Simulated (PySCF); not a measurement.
CH₄O₂, SMILES OCO. Heavy atoms are numbered as in [OH:1][CH2:2][OH:3]. Hydrogens are named by the atom that carries them.

Coordinates come from a B3LYP-D3(BJ)/def2-TZVP optimisation. The values are those of a single conformer.

These are PBE/def2-TZVPD (PySCF) values and carry that method's errors.

Mulliken values depend strongly on the basis, most of all with diffuse functions as here. Atomic charges (e), one atom of each kind:

```csv
atom,Mulliken,IAO,meta-Löwdin
O1 (OH),-0.43,-0.56,___
C2 (CH2),-0.08,0.11,___
H on O1,0.27,0.36,___
H on C2,0.20,0.14,___
```

Question: Some entries are withheld; supply them. (Estimate from the structure and the level; the computed values follow.)

Answer: 
- O1 (OH), meta-Löwdin: -0.52
- C2 (CH2), meta-Löwdin: 0.16
- H on O1, meta-Löwdin: 0.33
- H on C2, meta-Löwdin: 0.11
